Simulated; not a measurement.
A set of 12 reactions (substitution), with CCSD(T)/CBS values in kJ/mol:

```tsv
reaction	ΔE
`[CH3][Ga]([Cl])[C]#N` + `OC1(O)BC1` → `COC1(O)BC1` + `N#[C][GaH][Cl]`	92.4
`C#C[SiH](C)Cl` + `N[SiH3]` → `C#CN[SiH3]` + `C[SiH2]Cl`	95.4
`CCCCCC(C)(C)C` + `O[Si](F)(Cl)Cl` → `CO[Si](F)(Cl)Cl` + `CCCCC(C)(C)C`	50.1
`CS[SiH2][AlH][NH2]` + `NC([SiH3])S` → `CNC([SiH3])S` + `[NH2][AlH][SiH2]S`	14.6
`C#C[SiH](C#C)C#C` + `CCO` → `C#COCC` + `C#C[SiH2]C#C`	119.3
`B/C=C(/O)F` + CH₃OH → `B/C=C(/O)OC` + H–F	-14.2
`CCCCCC` + `OC(O)F` → `CCOC(O)F` + `CCCC`	32.0
`CCCCCCCC` + HCl → `CCCCCCl` + `CCC`	13.9
`[CH3][Ga]([NH2])[NH2]` + `C[O][Al]([OH])[Cl]` → `C[O][Al]([Cl])[O]C` + `[NH2][GaH][NH2]`	98.3
`C[CH](C)[AlH][SH]` + `CO[Si](F)(S)Cl` → `CO[Si](F)(Cl)SC` + `C[CH2][AlH][SH]`	3.4
`[CH3][Al]([OH])[SiH3]` + `OC1(O)BC1` → `COC1(O)BC1` + `[OH][AlH][SiH3]`	90.7
`CC(C)NC(C)(C)C` + `[NH2][Al]([F])[SH]` → `C[S][Al]([NH2])[F]` + `CCNC(C)(C)C`	29.3
```

Computed with an electronic-structure code on PBE0-D4/def2-TZVP structures; ΔE is electronic, products minus reactants. CCSD(T)/CBS is the MP2 limit (def2-TZVPP, def2-QZVPP) plus CCSD(T) − MP2 in def2-TZVPP, frozen cores. This one scheme is used for every species. Double bonds are as drawn, so ΔE can hold a change between cis and trans. DFT in def2-TZVPP. B3LYP here is the variant with VWN-RPA as its local correlation; programs differ in this. For Ga outer-core shells are correlated without core-valence functions, which leaves a few kJ/mol of doubt a bond. Scalar relativity is left out up to krypton. One conformer a species, not always the lowest.

Give the mean, mean absolute and largest difference (level minus CCSD(T)/CBS, kJ/mol) for: PBE-D4, PBE0-D4, B3LYP-D4, ωB97M-V, B2PLYP, PBE0, B3LYP, SCS-MP2/def2-TZVPP, CCSD/def2-TZVPP, CCSD(T)/def2-TZVPP, HF/def2-QZVPP, SCS-MP2/def2-QZVPP, MP2/CBS(def2), CCSD/CBS(def2). (Best estimate.)

The program gave:
```csv
level,mean,mean absolute,largest
PBE-D4,-6.2,7.6,-22.6
PBE0-D4,-4.7,5.9,-18.5
B3LYP-D4,-7.2,8.4,-16.4
ωB97M-V,-3.1,4.5,-11.8
B2PLYP,-5.0,6.5,-9.9
PBE0,-5.7,7.7,-19.5
B3LYP,-8.7,11.3,-18.1
SCS-MP2/def2-TZVPP,-1.4,2.3,-5.1
CCSD/def2-TZVPP,-1.5,3.7,-6.2
CCSD(T)/def2-TZVPP,-1.2,2.8,-4.4
HF/def2-QZVPP,-10.6,14.2,-26.1
SCS-MP2/def2-QZVPP,-0.7,1.7,-3.0
MP2/CBS(def2),3.2,4.3,8.4
CCSD/CBS(def2),-0.4,1.0,3.7
```

The largest T1 diagnostic in the set is 0.014, for `C#C[SiH](C#C)C#C` (customary mark 0.02).

CCSD(T)/CBS is a level of theory with its own doubt, and the functionals carry their triple-zeta basis error, so these figures describe this set and don't rank the functionals.

Wall times of runs on species here (2 to 29 atoms): PBE-D4/def2-TZVPP single point (46 runs), 0.2 to 15 s each on 2 to 6 threads, plus one NVIDIA H100 GPU for 11 of the runs; B97M-V/def2-TZVPP single point (34 runs), 0.45 to 26 s each on 2 to 6 threads, plus one NVIDIA H100 GPU for 5 of the runs; MP2/def2-QZVPP single point (40 runs), 2.7 to 68 s each on 2 to 6 threads, plus one NVIDIA H100 GPU for 12 of the runs; PBE0-D4/def2-TZVP vibrational analysis (29 runs), 1.2 s to 6.4 min each on 2 to 4 threads. They ran on various AMD EPYC, Arm Neoverse and Intel Xeon processors (where recorded). Some hosts and some GPUs were shared, so the times are rough. The program was a development build.
